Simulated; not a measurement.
Neutral hydrogen, 1 electrons, occupied as 1s1.

All-electron calculation, Dirac Kohn-Sham, PBE, spin-unpolarised, spherical densities, finite nucleus; Gaussian nuclear charge, rms radius 0.8783 fm. Program: a radial shooting solver on a logarithmic mesh with Libxc functionals.

Energy parts (eV):
total: -12.488
kinetic: 12.171
electron-nucleus: -25.705
Hartree: 7.886
exchange-correlation: -6.840

Orbitals (lengths in bohr, moments of r in powers of bohr; r(90%) holds 90 % of the orbital's charge):
| orbital | occ. | eigenvalue (eV) | r(90%) | <r^4> | small-component weight |
|---|---|---|---|---|---|
| 1s1/2 | 1 | -6.4927 | 2.96 | 36.71 | 1.19e-05 |

The highest occupied level is 1s1/2 at -6.493 eV. Summed over all electrons, <r^2> = 3.663 bohr^2, which gives a Langevin (diamagnetic) susceptibility term of -2.9 x 10^-6 cm^3/mol.

Run on one thread of a shared host, so times are rough (AMD EPYC 7R43 64-Core Processor): 0.03 s of CPU time, 0.03 s wall, 13 iterations on 2208 mesh points.
